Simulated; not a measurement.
Results of a calculation; reference values are marked as such.
Species: Ac XIII. Configuration: [Xe] 4f14 5d9 (the NIST ground configuration). Code: a radial shooting solver on a logarithmic mesh with Libxc functionals. Model: scalar-relativistic Kohn-Sham, LB94 model potential, spin-polarised, spherical densities, finite nucleus; open shells are filled with parallel spins first (spin-orbit coupling, left out, can overturn this in heavy ions); Fermi nuclear charge, rms radius 5.6697 fm.

Normalised radial functions P(r) = r R(r), r in bohr:

r          5s down    5d up
0.0008493   0.1197   0.0000
0.001115    0.1431   0.0000
0.001463    0.1693   0.0001
0.001921    0.1976   0.0001
0.002521    0.2266   0.0003
0.003309    0.2533   0.0005
0.004343    0.2732   0.0011
0.005656    0.2795   0.0022
0.007423    0.2636   0.0044
0.009744    0.2142   0.0088
0.01279     0.1217   0.0174
0.01679    -0.0168   0.0336
0.02204    -0.1870   0.0628
0.02892    -0.3471   0.1124
0.03796    -0.4231   0.1894
0.04983    -0.3289   0.2938
0.06541    -0.0284   0.4059
0.08585     0.3738   0.4716
0.1127      0.5994   0.4056
0.1479      0.3551   0.1387
0.1942     -0.3143  -0.2838
0.2548     -0.8355  -0.6310
0.3345     -0.5592  -0.5935
0.4356      0.4129  -0.0809
0.5717      1.3021   0.6724
0.7504      1.3787   1.1701
0.985       0.8371   1.1386
1.293       0.3017   0.7207
1.697       0.0596   0.2865
2.228       0.0055   0.0640
2.924       0.0002   0.0068

5s down: eigenvalue -449.31 eV, 4 radial nodes at r = 0.0163, 0.0667, 0.173, 0.394 bohr, <r> = 0.705 bohr, 90 % of the charge inside 0.996 bohr. 5d up: eigenvalue -261.54 eV, 2 radial nodes at r = 0.163, 0.449 bohr, <r> = 0.918 bohr, 90 % of the charge inside 1.32 bohr.

The run behind this needed 0.28 s of wall time on one thread (processor not recorded).
